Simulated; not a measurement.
The numbers below are computed, except where a source is named.
Fm, configuration [Rn] 5f12 7s1 7f1 (not the ground configuration).

Level of theory: scalar-relativistic Kohn-Sham, LDA (Slater exchange, Perdew-Wang correlation), spin-unpolarised, spherical densities, point nucleus (a radial shooting solver on a logarithmic mesh with Libxc functionals).

Energy parts (eV):
part                       energy
total                  -944687.70
kinetic                1160625.72
electron-nucleus      -2437601.07
Hartree                 346824.75
exchange-correlation    -14537.09

Orbitals (lengths in bohr, moments of r in powers of bohr; r(max) is where P^2 peaks):
1s: occ. 2; eigenvalue (eV) -142895.4; r(max) 0.006893; <r^2> 0.0002040
2s: occ. 2; eigenvalue (eV) -27615.51; r(max) 0.04217; <r^2> 0.003016
2p: occ. 6; eigenvalue (eV) -22144.81; r(max) 0.03709; <r^2> 0.002846
3s: occ. 2; eigenvalue (eV) -7155.087; r(max) 0.1202; <r^2> 0.01939
3p: occ. 6; eigenvalue (eV) -5667.450; r(max) 0.1254; <r^2> 0.02163
3d: occ. 10; eigenvalue (eV) -4551.848; r(max) 0.1029; <r^2> 0.01815
4s: occ. 2; eigenvalue (eV) -1910.461; r(max) 0.2666; <r^2> 0.08794
4p: occ. 6; eigenvalue (eV) -1426.994; r(max) 0.2896; <r^2> 0.1055
4d: occ. 10; eigenvalue (eV) -1002.312; r(max) 0.2921; <r^2> 0.1141
4f: occ. 14; eigenvalue (eV) -572.4581; r(max) 0.2494; <r^2> 0.1078
5s: occ. 2; eigenvalue (eV) -443.1868; r(max) 0.5419; <r^2> 0.3577
5p: occ. 6; eigenvalue (eV) -287.7502; r(max) 0.6081; <r^2> 0.4643
5d: occ. 10; eigenvalue (eV) -142.1920; r(max) 0.6781; <r^2> 0.6277
6s: occ. 2; eigenvalue (eV) -66.1084; r(max) 1.137; <r^2> 1.748
6p: occ. 6; eigenvalue (eV) -30.8527; r(max) 1.396; <r^2> 2.917
5f: occ. 12; eigenvalue (eV) -10.8341; r(max) 0.8258; <r^2> 1.564
7s: occ. 1; eigenvalue (eV) -8.6868; r(max) 2.995; <r^2> 13.48
7f: occ. 1; eigenvalue (eV) -0.3706; r(max) 31.67; <r^2> 937.2

The highest occupied level is 7f at -0.371 eV. The density falls to 0.001 e/bohr^3 at r = 4.34 bohr.

The calculation behind this took 0.21 s of wall time on one thread (processor not recorded).
